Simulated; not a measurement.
Species: B13P13H30 nanodot (charge 0, multiplicity 1).

**Question.** Give a relaxed geometry from PBE-D3(BJ)/def2-SVP run with an electronic-structure code.

**Answer.** the end point of this relaxation.
Cartesian coordinates (Å) in one orientation:
```xyz
56

B     -0.564    -0.564    -0.564
P      0.591     0.591     0.591
P     -1.670    -1.670     0.623
P     -1.670     0.623    -1.670
B     -0.576     1.722     1.722
P      0.623    -1.670    -1.670
B      1.722    -0.576     1.722
B      1.722     1.722    -0.576
B     -2.853    -0.578     1.749
B     -2.853     1.749    -0.578
P     -1.651     0.532     2.845
P     -1.651     2.845     0.531
B     -0.578    -2.853     1.749
B     -0.578     1.749    -2.853
P      0.531    -1.651     2.845
P      0.531     2.845    -1.651
B      1.749    -2.853    -0.578
B      1.749    -0.578    -2.853
P      2.845    -1.651     0.531
P      2.845     0.531    -1.651
P     -3.888     0.581     0.581
B     -0.587    -0.587     4.050
B     -0.587     4.050    -0.587
P      0.581    -3.888     0.581
P      0.581     0.581    -3.888
B      4.049    -0.587    -0.587
H     -2.498    -2.498    -0.210
H     -2.498    -0.210    -2.498
H      0.151     2.417     2.417
H     -0.210    -2.498    -2.498
H      2.417     0.150     2.417
H      2.417     2.417     0.150
H     -3.570    -1.297     2.426
H     -3.570     2.426    -1.297
H     -2.521     1.349     3.636
H     -2.521     3.636     1.349
H     -1.297    -3.570     2.426
H     -1.297     2.426    -3.570
H      1.349    -2.522     3.636
H      1.349     3.636    -2.522
H      2.426    -3.570    -1.297
H      2.426    -1.297    -3.570
H      3.636    -2.521     1.349
H      3.636     1.349    -2.521
H     -4.836    -0.178    -0.178
H     -4.788     1.367     1.367
H      0.139     0.139     4.716
H     -1.331    -1.331     4.676
H      0.139     4.716     0.139
H     -1.331     4.676    -1.331
H     -0.178    -4.836    -0.178
H      1.367    -4.788     1.367
H     -0.178    -0.178    -4.836
H      1.367     1.367    -4.788
H      4.716     0.139     0.139
H      4.676    -1.331    -1.331
```
